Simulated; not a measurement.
The bromine ion Br4+, configuration [Ar] 3d10 4s2 4p1. All-electron calculation, scalar-relativistic Kohn-Sham, PBE, spin-polarised, spherical densities, point nucleus; open shells are filled with parallel spins first. Program: a radial shooting solver on a logarithmic mesh with Libxc functionals.

Local quantities along the radius. ELF = 1/(1 + alpha^2) is the electron localisation function; alpha = (tau - tau_W)/tau_unif compares the Pauli kinetic energy density with that of the uniform gas (summed over spins); r v_xc is r times the local exchange-correlation potential of spin up (hartree bohr); 4 pi r^2 rho is in e/bohr. tau is taken from the large components.

r (bohr)	ELF	alpha	r v_xc	4 pi r^2 rho
0.003256	1.000	0.02074	-0.1345	3.692
0.00424	1.000	0.02242	-0.1597	5.741
0.005566	0.999	0.02519	-0.1920	8.853
0.007306	0.999	0.02963	-0.2312	13.26
0.009589	0.999	0.03691	-0.2775	19.13
0.01259	0.998	0.04944	-0.3299	26.27
0.01652	0.995	0.07264	-0.3858	33.86
0.02151	0.986	0.1178	-0.4389	40.09
0.02824	0.953	0.2210	-0.4855	43.31
0.03706	0.820	0.4692	-0.5172	42.04
0.04865	0.499	1.003	-0.5333	37.82
0.06386	0.298	1.536	-0.5464	35.57
0.08382	0.404	1.214	-0.6322	39.92
0.1091	0.673	0.6965	-0.7751	48.30
0.1433	0.790	0.5160	-0.8721	51.23
0.188	0.652	0.7310	-0.8744	42.00
0.2468	0.290	1.565	-0.8105	30.07
0.324	0.349	1.365	-0.9055	29.29
0.4252	0.693	0.6658	-1.112	34.71
0.5582	0.775	0.5387	-1.174	30.80
0.7268	0.632	0.7635	-1.060	18.34
0.954	0.283	1.590	-0.8712	8.044
1.252	0.247	1.745	-0.8015	4.053
1.644	0.627	0.7707	-0.8323	2.433
2.157	0.714	0.6324	-0.6399	0.9901
2.832	0.316	1.472	-0.5028	0.2016
3.687	0.021	6.803	-0.3436	0.01846
4.84	0.000	66.77	-0.1253	0.0005193

On this mesh the ELF has minima near r = 0.064, 0.28, 1.1 bohr, which separate the shells, and maxima near 0.14 (0.79), 0.56 (0.78), 1.9 (0.73).

Run time: the calculation behind this took 0.25 s of wall time on one thread (processor not recorded).
